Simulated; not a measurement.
Reactions of H₆SSi₃, SMILES `[SiH3][SiH]1[SiH2]S1`.

Isolated molecules relaxed with PBE0-D4/def2-TZVP; ΔE leaves out vibrations. CBS: MP2 limit from def2 TZ/QZ plus the TZ coupled-cluster correction, frozen cores. This one scheme is used for every species, atoms too. Functionals use def2-TZVPP. No spin–orbit coupling; open shells (•) take unrestricted orbitals. Spin–orbit coupling would lower the free atoms: a little for S, Si. Bonds to Ga are less sure, by a few kJ/mol each and by 10 to 20 or more in all where they break to atoms, as the def2 sets lack core-valence functions. Scalar relativity is left out up to krypton. Each species was taken in one conformer, which may not be the lowest.

```tsv
reaction	ωB97M-V (kcal/mol)	CCSD(T)/CBS(def2) (kcal/mol)
`[SiH3][SiH]1[SiH2]S1` + `[NH2][AlH2]` → `[NH2][AlH][SiH]1[SiH2]S1` + SiH₄	-3.9	-4.3
`[SiH3][SiH]1[SiH2]S1` → 6 H• + S• + 3 Si•	707.5	707.7
`[SiH3][SiH]1[SiH2]S1` + `[NH2][AlH][O][SiH2][SiH3]` → `[NH2][AlH][SiH]1[SiH2]S1` + `[SiH3]O[SiH2][SiH3]`	10.7	10.4
`[SiH3][SiH]1[SiH2]S1` + `[CH3][Al]([F])[CH2]O` → `O[SiH]1[SiH2]S1` + `[CH3][Al]([F])[CH2][SiH3]`	-52.7	-52.5
`[SiH3][SiH]1[SiH2]S1` + `B[SiH](Cl)O[SiH3]` → `B[SiH]([SiH3])O[SiH3]` + `Cl[SiH]1[SiH2]S1`	6.7	7.2
`[SiH3][SiH]1[SiH2]S1` + H₂O → `O[SiH]1[SiH2]S1` + SiH₄	-21.2	-18.8
`[SiH3][SiH]1[SiH2]S1` + NH₃ → `N[SiH]1[SiH2]S1` + SiH₄	-11.5	-9.8
`[SiH3][SiH]1[SiH2]S1` + `OBN[SiH3]` → `OBN([SiH3])[SiH3]` + `[SiH2]1[SiH2]S1`	-9.3	-8.5
`[SiH3][SiH]1[SiH2]S1` + H₂ → `[SiH2]1[SiH2]S1` + SiH₄	-3.2	-1.6
`[SiH3][SiH]1[SiH2]S1` + `[CH3][Ga]([CH3])[OH]` → `[CH3][Ga]([CH3])[O][SiH3]` + `[SiH2]1[SiH2]S1`	-22.8	-21.9
```

Largest T1 diagnostic: 0.014, for `[NH2][AlH][SiH]1[SiH2]S1`.

Wall-clock times of runs on species here (2 to 14 atoms): PBE0-D4/def2-TZVPP single point (21 runs), 0.05 to 7.5 s each on 2 to 4 threads, plus one NVIDIA H100 GPU for one of the runs; PBE0-D4/def2-TZVP vibrational analysis (15 runs), 0.15 s to 4 min each on 2 to 4 threads, plus one NVIDIA H100 GPU for one of the runs. They ran on various AMD EPYC, Arm Neoverse and Intel Xeon processors (where recorded). Some hosts and some GPUs were shared, so the times are rough. The program was a development build.
